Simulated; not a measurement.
Input (B3LYP-D3(BJ)/def2-TZVP):

Input:
```yaml
crystal:
  periodic: [false, false, false]
  atoms:
    - {symbol: C, position_ang: [1.54950262, 0.03541386, -0.03666936]}
    - {symbol: C, position_ang: [0.07274314, 0.11773600, 0.06451624]}
    - {symbol: C, position_ang: [-0.96170164, 0.80437000, 0.49431824]}
    - {symbol: C, position_ang: [-1.13702037, -0.61306389, -0.30810985]}
    - {symbol: H, position_ang: [1.94832719, -0.87013057, 0.44491615]}
    - {symbol: H, position_ang: [1.89228484, 0.00110116, -1.08181019]}
    - {symbol: H, position_ang: [2.02253847, 0.90412733, 0.44170104]}
    - {symbol: H, position_ang: [-1.47315837, -1.50156545, 0.24513677]}
    - {symbol: H, position_ang: [-1.53113469, -0.60026836, -1.33427542]}
basis:
  gaussian:
    orbitals: def2-TZVP
hamiltonian:
  xc: b3lyp
  dispersion: d3bj
total_charge: -1
phonons: {temperatures: {t_min: 298.15, t_max: 298.15, t_step: 100}}
```

Output:

```
WARN dft: RAYON_NUM_THREADS=4 ignored (pool sized by the plan → 4); use --threads N
Functional definition: B3LYP
integrals: 0.05 GiB planned
940 factors; their error is unknown
mean field: 0.59 GiB planned
mean field evaluation 1: about -4222.6355 eV, gradient 4.5e1 eV
mean field evaluation 2: about -4215.3511 eV, gradient 6.6e1 eV
mean field evaluation 4: about -4227.8358 eV, gradient 5.8e0 eV
mean field evaluation 8: about -4227.9143 eV, gradient 1.2e-1 eV
mean field evaluation 16: about -4227.9050 eV, gradient 1.4e-4 eV
mean field -4227.90501062 eV, -155.3726433634 hartree, gradient 2.3e-5 eV, S^2 0.000000; 0 other end points of the search recorded, 0 dependent functions left out
the calculation of the forces begins
reference -4227.90524866 eV, -155.3726521112 hartree; 15, 15 occupied and 139, 139 virtual orbitals, 940 factors
these checks for a lower state are left out or cut short: stability, starts, cluster_reference, orbital_swaps, neighbouring_geometries, increment
integrals: 0.05 GiB planned
940 factors; their error is unknown
mean field: 0.59 GiB planned
mean field -4227.90485660 eV, -155.3726377032 hartree, gradient 2.1e-6 eV, S^2 0.000000; 0 other end points of the search recorded, 0 dependent functions left out
the calculation of the forces begins
reference -4227.90509461 eV, -155.3726464500 hartree; 15, 15 occupied and 139, 139 virtual orbitals, 940 factors
these checks for a lower state are left out or cut short: stability, starts, cluster_reference, orbital_swaps, neighbouring_geometries, increment
integrals: 0.05 GiB planned
940 factors; their error is unknown
mean field: 0.60 GiB planned
mean field evaluation 32: about -4227.9048 eV, gradient 7.4e-3 eV
mean field -4227.90484647 eV, -155.3726373309 hartree, gradient 2.1e-6 eV, S^2 0.000000; 0 other end points of the search recorded, 0 dependent functions left out
the calculation of the forces begins
reference -4227.90508453 eV, -155.3726460796 hartree; 15, 15 occupied and 139, 139 virtual orbitals, 940 factors
these checks for a lower state are left out or cut short: stability, starts, cluster_reference, orbital_swaps, neighbouring_geometries, increment
integrals: 0.05 GiB planned
940 factors; their error is unknown
mean field: 0.60 GiB planned
mean field -4227.90489635 eV, -155.3726391641 hartree, gradient 2.2e-6 eV, S^2 0.000000; 0 other end points of the search recorded, 0 dependent functions left out
the calculation of the forces begins
reference -4227.90513449 eV, -155.3726479155 hartree; 15, 15 occupied and 139, 139 virtual orbitals, 940 factors
these checks for a lower state are left out or cut short: stability, starts, cluster_reference, orbital_swaps, neighbouring_geometries, increment
integrals: 0.05 GiB planned
940 factors; their error is unknown
mean field: 0.59 GiB planned
mean field -4227.90483704 eV, -155.3726369845 hartree, gradient 2.1e-6 eV, S^2 0.000000; 0 other end points of the search recorded, 0 dependent functions left out
the calculation of the forces begins
reference -4227.90507499 eV, -155.3726457287 hartree; 15, 15 occupied and 139, 139 virtual orbitals, 940 factors
these checks for a lower state are left out or cut short: stability, starts, cluster_reference, orbital_swaps, neighbouring_geometries, increment
integrals: 0.05 GiB planned
940 factors; their error is unknown
mean field: 0.60 GiB planned
mean field -4227.90488370 eV, -155.3726386991 hartree, gradient 2.1e-6 eV, S^2 0.000000; 0 other end points of the search recorded, 0 dependent functions left out
the calculation of the forces begins
reference -4227.90512178 eV, -155.3726474485 hartree; 15, 15 occupied and 139, 139 virtual orbitals, 940 factors
these checks for a lower state are left out or cut short: stability, starts, cluster_reference, orbital_swaps, neighbouring_geometries, increment
[...]
these checks for a lower state are left out or cut short: stability, starts, cluster_reference, orbital_swaps, neighbouring_geometries, increment
integrals: 0.05 GiB planned
940 factors; their error is unknown
mean field: 0.60 GiB planned
mean field evaluation 160: about -4227.9049 eV, gradient 2.1e-6 eV
mean field -4227.90493405 eV, -155.3726405495 hartree, gradient 2.1e-6 eV, S^2 0.000000; 0 other end points of the search recorded, 0 dependent functions left out
the calculation of the forces begins
reference -4227.90517211 eV, -155.3726492979 hartree; 15, 15 occupied and 139, 139 virtual orbitals, 940 factors
these checks for a lower state are left out or cut short: stability, starts, cluster_reference, orbital_swaps, neighbouring_geometries, increment
integrals: 0.05 GiB planned
940 factors; their error is unknown
mean field: 0.60 GiB planned
mean field -4227.90495024 eV, -155.3726411446 hartree, gradient 2.1e-6 eV, S^2 0.000000; 0 other end points of the search recorded, 0 dependent functions left out
the calculation of the forces begins
reference -4227.90518827 eV, -155.3726498918 hartree; 15, 15 occupied and 139, 139 virtual orbitals, 940 factors
these checks for a lower state are left out or cut short: stability, starts, cluster_reference, orbital_swaps, neighbouring_geometries, increment
integrals: 0.05 GiB planned
940 factors; their error is unknown
mean field: 0.60 GiB planned
mean field -4227.90498508 eV, -155.3726424246 hartree, gradient 2.1e-6 eV, S^2 0.000000; 0 other end points of the search recorded, 0 dependent functions left out
the calculation of the forces begins
reference -4227.90522311 eV, -155.3726511722 hartree; 15, 15 occupied and 139, 139 virtual orbitals, 940 factors
these checks for a lower state are left out or cut short: stability, starts, cluster_reference, orbital_swaps, neighbouring_geometries, increment
integrals: 0.05 GiB planned
940 factors; their error is unknown
mean field: 0.59 GiB planned
mean field -4227.90497697 eV, -155.3726421268 hartree, gradient 2.1e-6 eV, S^2 0.000000; 0 other end points of the search recorded, 0 dependent functions left out
the calculation of the forces begins
reference -4227.90521502 eV, -155.3726508748 hartree; 15, 15 occupied and 139, 139 virtual orbitals, 940 factors
these checks for a lower state are left out or cut short: stability, starts, cluster_reference, orbital_swaps, neighbouring_geometries, increment
integrals: 0.05 GiB planned
940 factors; their error is unknown
mean field: 0.60 GiB planned
mean field -4227.90493598 eV, -155.3726406204 hartree, gradient 2.1e-6 eV, S^2 0.000000; 0 other end points of the search recorded, 0 dependent functions left out
the calculation of the forces begins
reference -4227.90517402 eV, -155.3726493683 hartree; 15, 15 occupied and 139, 139 virtual orbitals, 940 factors
these checks for a lower state are left out or cut short: stability, starts, cluster_reference, orbital_swaps, neighbouring_geometries, increment
integrals: 0.05 GiB planned
940 factors; their error is unknown
mean field: 0.59 GiB planned
mean field evaluation 192: about -4227.9046 eV, gradient 4.6e-1 eV
mean field -4227.90492228 eV, -155.3726401168 hartree, gradient 2.1e-6 eV, S^2 0.000000; 0 other end points of the search recorded, 0 dependent functions left out
the calculation of the forces begins
reference -4227.90516032 eV, -155.3726488646 hartree; 15, 15 occupied and 139, 139 virtual orbitals, 940 factors
these checks for a lower state are left out or cut short: stability, starts, cluster_reference, orbital_swaps, neighbouring_geometries, increment
integrals: 0.05 GiB planned
940 factors; their error is unknown
mean field: 0.60 GiB planned
mean field -4227.90500663 eV, -155.3726432167 hartree, gradient 2.1e-6 eV, S^2 0.000000; 0 other end points of the search recorded, 0 dependent functions left out
the calculation of the forces begins
reference -4227.90524468 eV, -155.3726519647 hartree; 15, 15 occupied and 139, 139 virtual orbitals, 940 factors
these checks for a lower state are left out or cut short: stability, starts, cluster_reference, orbital_swaps, neighbouring_geometries, increment
integrals: 0.05 GiB planned
940 factors; their error is unknown
mean field: 0.60 GiB planned
mean field -4227.90497204 eV, -155.3726419456 hartree, gradient 2.1e-6 eV, S^2 0.000000; 0 other end points of the search recorded, 0 dependent functions left out
the calculation of the forces begins
reference -4227.90521007 eV, -155.3726506931 hartree; 15, 15 occupied and 139, 139 virtual orbitals, 940 factors
these checks for a lower state are left out or cut short: stability, starts, cluster_reference, orbital_swaps, neighbouring_geometries, increment
integrals: 0.05 GiB planned
940 factors; their error is unknown
mean field: 0.60 GiB planned
mean field -4227.90497353 eV, -155.3726420004 hartree, gradient 2.1e-6 eV, S^2 0.000000; 0 other end points of the search recorded, 0 dependent functions left out
the calculation of the forces begins
reference -4227.90521157 eV, -155.3726507483 hartree; 15, 15 occupied and 139, 139 virtual orbitals, 940 factors
these checks for a lower state are left out or cut short: stability, starts, cluster_reference, orbital_swaps, neighbouring_geometries, increment
integrals: 0.05 GiB planned
940 factors; their error is unknown
mean field: 0.60 GiB planned
mean field evaluation 224: about -4227.9050 eV, gradient 1.7e-6 eV
mean field -4227.90501133 eV, -155.3726433893 hartree, gradient 2.1e-6 eV, S^2 0.000000; 0 other end points of the search recorded, 0 dependent functions left out
the calculation of the forces begins
reference -4227.90524936 eV, -155.3726521370 hartree; 15, 15 occupied and 139, 139 virtual orbitals, 940 factors
these checks for a lower state are left out or cut short: stability, starts, cluster_reference, orbital_swaps, neighbouring_geometries, increment
integrals: 0.05 GiB planned
940 factors; their error is unknown
mean field: 0.59 GiB planned
mean field -4227.90493430 eV, -155.3726405588 hartree, gradient 2.1e-6 eV, S^2 0.000000; 0 other end points of the search recorded, 0 dependent functions left out
the calculation of the forces begins
reference -4227.90517236 eV, -155.3726493070 hartree; 15, 15 occupied and 139, 139 virtual orbitals, 940 factors
these checks for a lower state are left out or cut short: stability, starts, cluster_reference, orbital_swaps, neighbouring_geometries, increment
integrals: 0.05 GiB planned
940 factors; their error is unknown
mean field: 0.59 GiB planned
mean field -4227.90496341 eV, -155.3726416286 hartree, gradient 2.1e-6 eV, S^2 0.000000; 0 other end points of the search recorded, 0 dependent functions left out
the calculation of the forces begins
reference -4227.90520144 eV, -155.3726503759 hartree; 15, 15 occupied and 139, 139 virtual orbitals, 940 factors
these checks for a lower state are left out or cut short: stability, starts, cluster_reference, orbital_swaps, neighbouring_geometries, increment
integrals: 0.05 GiB planned
940 factors; their error is unknown
mean field: 0.60 GiB planned
mean field -4227.90497474 eV, -155.3726420448 hartree, gradient 2.1e-6 eV, S^2 0.000000; 0 other end points of the search recorded, 0 dependent functions left out
the calculation of the forces begins
reference -4227.90521277 eV, -155.3726507924 hartree; 15, 15 occupied and 139, 139 virtual orbitals, 940 factors
these checks for a lower state are left out or cut short: stability, starts, cluster_reference, orbital_swaps, neighbouring_geometries, increment
integrals: 0.05 GiB planned
940 factors; their error is unknown
mean field: 0.60 GiB planned
mean field -4227.90497291 eV, -155.3726419774 hartree, gradient 2.1e-6 eV, S^2 0.000000; 0 other end points of the search recorded, 0 dependent functions left out
the calculation of the forces begins
reference -4227.90521095 eV, -155.3726507254 hartree; 15, 15 occupied and 139, 139 virtual orbitals, 940 factors
Total energy: -4228.15472726 eV, -155.3818202808 hartree
Atom 0 at     1.549503     0.035414    -0.036669 Å, force    -0.000307     0.000164     0.000105 eV/Å
Atom 1 at     0.072743     0.117736     0.064516 Å, force     0.000493    -0.000268    -0.000171 eV/Å
Atom 2 at    -0.961702     0.804370     0.494318 Å, force    -0.000343    -0.000208    -0.000106 eV/Å
Atom 3 at    -1.137020    -0.613064    -0.308110 Å, force     0.000385     0.000231     0.000118 eV/Å
Atom 4 at     1.948327    -0.870131     0.444916 Å, force    -0.000043    -0.000031     0.000032 eV/Å
Atom 5 at     1.892285     0.001101    -1.081810 Å, force    -0.000046     0.000011    -0.000041 eV/Å
Atom 6 at     2.022538     0.904127     0.441701 Å, force     0.000014    -0.000066    -0.000038 eV/Å
Atom 7 at    -1.473158    -1.501565     0.245137 Å, force    -0.000077     0.000086     0.000045 eV/Å
Atom 8 at    -1.531135    -0.600268    -1.334275 Å, force    -0.000076     0.000081     0.000055 eV/Å
Dipole moment:     0.867572    -0.489023    -0.310909 e Å
Vibrations: 197.87 278.04 326.13 572.72 830.85 872.21 888.49 1000.41 1001.17 1097.35 1230.00 1374.49 1466.76 1481.18 1489.21 1737.35 2913.55 2925.35 2935.63 2953.73 2990.26 cm⁻¹, zero-point energy 1.894649 eV
```
